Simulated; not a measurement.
```yaml
crystal:
  periodic: [false, false, false]
  atoms:
    - {symbol: Sb, position_ang: [-0.621575, -0.562756, 2.107316]}
    - {symbol: Ag, position_ang: [-2.259223, -0.639816, -0.047916]}
    - {symbol: Ag, position_ang: [0.083927, -2.339500, 0.189527]}
    - {symbol: Ag, position_ang: [0.075722, -0.136675, -1.711594]}
    - {symbol: Ag, position_ang: [-0.546069, 1.628940, 0.360805]}
    - {symbol: Ag, position_ang: [1.611798, 2.016649, -1.483094]}
    - {symbol: Ag, position_ang: [1.655410, 0.033158, 0.584946]}
basis:
  gaussian: {orbitals: def2-TZVPD}
total_charge: 2
magnetization: {spin_polarized: true, initial_magnetization: 1}
hamiltonian: {xc: {name: wB97X-V}}
scf: {omitted_lower_state_checks: [starts]}
output: {forces: true}
```

```sh
$ dft run in.yaml --threads 4 --pin off --events-out ev --progress --plain --max-ram 4787MiB
```

Does this run fit into the memory that it is given?

No. It has 296 basis functions, and the program plans for 7 GiB where 5 GiB are given.

Time and hardware: the run behind this (7 atoms in its input) lasted 4.5 s of wall time on 4 threads of Intel Xeon 6975P-C. The host was shared, and the program was a development build.
